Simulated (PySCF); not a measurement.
Someone meant to run M06L/3-21G (PySCF) on C6H4Cl, doublet, geometry from GFN2-xTB.

The PySCF input:
```python
from pyscf import gto, scf, dft

mol = gto.M(
    atom='''
Cl   -1.23158168    1.78779842    0.11037424
C    -0.24903294    0.36150318    0.02231831
C    -0.86478632   -0.87848864   -0.02994881
C    -0.07467049   -2.02421734   -0.10069720
C     1.27785936   -1.85497640   -0.11452164
C     1.91899080   -0.65304962   -0.06459062
C     1.13002066    0.49346705    0.00617853
H    -1.94095717   -0.95740572   -0.01614208
H    -0.53509881   -2.99895891   -0.14217376
H     2.99461806   -0.57134804   -0.07824815
H     1.58803999    1.46971016    0.04777049
''',
    basis='3-21g',
    spin=1,
    verbose=5,
)

mf = dft.UKS(mol)
mf.xc = 'm06l'
mf.kernel
print('E =', mf.e_tot)
```

What the program printed (banner, timings and long lists left out):

```
[INPUT]  7 C      1.130020660000   0.493467050000   0.006178530000 AA    2.135429562500   0.932517575997   0.011675729552 Bohr   0.0
[INPUT]  8 H     -1.940957170000  -0.957405720000  -0.016142080000 AA   -3.667877470811  -1.809234600892  -0.030504110281 Bohr   0.0
[INPUT]  9 H     -0.535098810000  -2.998958910000  -0.142173760000 AA   -1.011190200481  -5.667210998724  -0.268669468500 Bohr   0.0
[INPUT] 10 H      2.994618060000  -0.571348040000  -0.078248150000 AA    5.659007981076  -1.079691317407  -0.147867573254 Bohr   0.0
[INPUT] 11 H      1.588039990000   1.469710160000   0.047770490000 AA    3.000960655957   2.777349684891   0.090273142936 Bohr   0.0
[INPUT] ---------------- BASIS SET ----------------
[INPUT] l, kappa, [nprim/nctr], expnt,             c_1 c_2 ...
[INPUT] H
[INPUT] 0    0    [2    /1   ]  5.447178          0.156285
                                0.824547          0.904691
[INPUT] 0    0    [1    /1   ]  0.183192             1
[INPUT] C
[INPUT] 0    0    [3    /1   ]  172.256           0.0617669
                                25.9109           0.358794
                                5.53335           0.700713
[INPUT] 0    0    [2    /1   ]  3.66498           -0.395897
                                0.770545          1.21584
[INPUT] 0    0    [1    /1   ]  0.195857             1
[INPUT] 1    0    [2    /1   ]  3.66498           0.23646
                                0.770545          0.860619
[INPUT] 1    0    [1    /1   ]  0.195857             1
[INPUT] Cl
[INPUT] 0    0    [3    /1   ]  1376.4            0.0645827
                                207.857           0.380363
                                45.1554           0.67819
[INPUT] 0    0    [3    /1   ]  60.8014           -0.0987639
                                13.9765           0.0511338
                                3.8871            0.991337
[INPUT] 0    0    [2    /1   ]  1.35299           -0.222401
                                0.526955          1.18252
[INPUT] 0    0    [1    /1   ]  0.166714             1
[INPUT] 1    0    [3    /1   ]  60.8014           0.108598
                                13.9765           0.458682
                                3.8871            0.601962
[INPUT] 1    0    [2    /1   ]  1.35299           0.219216
                                0.526955          0.822321
[INPUT] 1    0    [1    /1   ]  0.166714             1

nuclear repulsion = 307.085750625627
number of shells = 45
number of NR pGTOs = 129
number of NR cGTOs = 75
basis = 3-21g
ecp = {}
E = 0
```

Problem. Find the mistake and give the fix.

Solution. mf.kernel was named but not called. No SCF is run; the script ends without an error and prints an energy of 0. Mend: mf.kernel().
```diff
 mf.xc = 'm06l'
-mf.kernel
-print('E =', mf.e_tot)
+mf.kernel()
```
The mended run converges to -687.65980 Eh.
